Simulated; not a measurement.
Values are calculated unless marked as measured or tabulated.
Neutral tennessine inside a hard spherical wall (all orbitals vanish at R), configuration held at [Rn] 5f14 6d10 7s2 7p5 and not refilled when levels cross. Level of theory: scalar-relativistic Kohn-Sham, LDA (Slater exchange, Perdew-Wang correlation), spin-polarised, spherical densities, finite nucleus; open shells are filled with parallel spins first (spin-orbit coupling, left out, can overturn this in heavy ions); Fermi nuclear charge, rms radius 6.13 fm (estimated from 0.836 A^(1/3) + 0.57 fm) (a radial shooting solver on a logarithmic mesh with Libxc functionals). Eigenvalues in eV for spin up, with the zero of energy where the potential of the charges vanishes at infinity; a dash marks a level that is unbound or too diffuse for the functional's potential to be trusted. A positive occupied level is held by the wall or, in an anion where self-interaction has pushed it up, behind a barrier. The pressure on the wall is -dE/dV.

| R (bohr) | E (hartree) | kinetic (hartree) | e(6p) | e(6d) | e(7s) | e(7p) | e(7d, empty) | e(6f, empty) | pressure (GPa) |
|---|---|---|---|---|---|---|---|---|---|
| free | -52863.3887 | 73019.232 | -103.36 | -31.405 | -24.968 | -6.565 | - | - | 0 |
| 20 | -52863.3887 | 73019.232 | -103.36 | -31.405 | -24.968 | -6.565 | 0.700 | 1.527 | < 0.0001 |
| 12 | -52863.3886 | 73019.233 | -103.36 | -31.403 | -24.967 | -6.563 | 1.181 | 3.416 | 0.000329 |
| 7 | -52863.3756 | 73019.340 | -102.87 | -30.922 | -24.524 | -6.158 | 3.546 | 7.506 | 0.826 |
| 6 | -52863.3393 | 73019.579 | -102.04 | -30.121 | -23.804 | -5.436 | 5.609 | 9.558 | 4.27 |
| 5 | -52863.1984 | 73020.364 | -100.02 | -28.204 | -22.114 | -3.484 | 10.120 | 13.124 | 24.3 |
| 2.5 | -52852.7001 | 73066.820 | -64.084 | 5.844 | 16.881 | 56.968 | 106.83 | 64.448 | 8300 |
| 2 | -52830.5860 | 73152.958 | -28.387 | 46.227 | 78.043 | 146.75 | 223.82 | 122.23 | 46400 |
| 1.5 | -52739.0072 | 73471.676 | 71.021 | 173.20 | 294.19 | 429.47 | 555.18 | 291.45 | 382000 |

Timing: 9 timed runs behind this took 0.33 to 0.37 s of wall time each (median 0.35 s), on one thread (processor not recorded).
